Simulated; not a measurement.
Values are calculated unless marked as measured or tabulated.
The mean radii <r> (bohr) of the occupied orbitals of an atom or ion are listed with their occupations. Code: a radial shooting solver on a logarithmic mesh with Libxc functionals. Model: scalar-relativistic Kohn-Sham, PBE, spin-polarised, spherical densities, finite nucleus; Fermi nuclear charge, rms radius of each element as measured or else 0.836 A^(1/3) + 0.57 fm.

| orbital | occ. | <r> |
|---|---|---|
| 1s down | 1 | 0.01388 |
| 1s up | 1 | 0.01388 |
| 2s up | 1 | 0.05827 |
| 2s down | 1 | 0.05827 |
| 2p up | 3 | 0.05412 |
| 2p down | 3 | 0.05412 |
| 3s up | 1 | 0.1503 |
| 3s down | 1 | 0.1503 |
| 3p up | 3 | 0.1543 |
| 3p down | 3 | 0.1543 |
| 3d up | 5 | 0.1403 |
| 3d down | 5 | 0.1403 |
| 4s up | 1 | 0.3260 |
| 4s down | 1 | 0.3260 |
| 4p up | 3 | 0.3506 |
| 4p down | 3 | 0.3506 |
| 4d up | 5 | 0.3642 |
| 4d down | 5 | 0.3642 |
| 4f up | 7 | 0.3622 |
| 4f down | 7 | 0.3622 |
| 5s up | 1 | 0.6826 |
| 5s down | 1 | 0.6820 |
| 5p up | 3 | 0.7684 |
| 5p down | 3 | 0.7675 |
| 5d up | 5 | 0.9074 |
| 5d down | 5 | 0.9057 |
| 6s up | 1 | 1.510 |
| 6s down | 1 | 1.509 |
| 6p up | 3 | 1.848 |
| 6p down | 3 | 1.850 |
| 5f up | 2 | 1.538 |
| 6d up | 1 | 2.777 |

Name the element and its charge. Open shells, if any, are filled with parallel spins first.

Answer. Z = 91, protactinium, charge +2: Pa2+ in [Rn] 5f2 6d1. The 1s radius gives Z: for a bare nucleus <r> = (2 gamma + 1)/(2Z) with gamma = sqrt(1 - (Z/c)^2), 0.01371 bohr for Z = 91, and screening makes it slightly larger (0.01388 here). The occupations add up to 89, and the charge is Z minus that.

Run time: the calculation behind this took 0.51 s on one thread (processor not recorded).
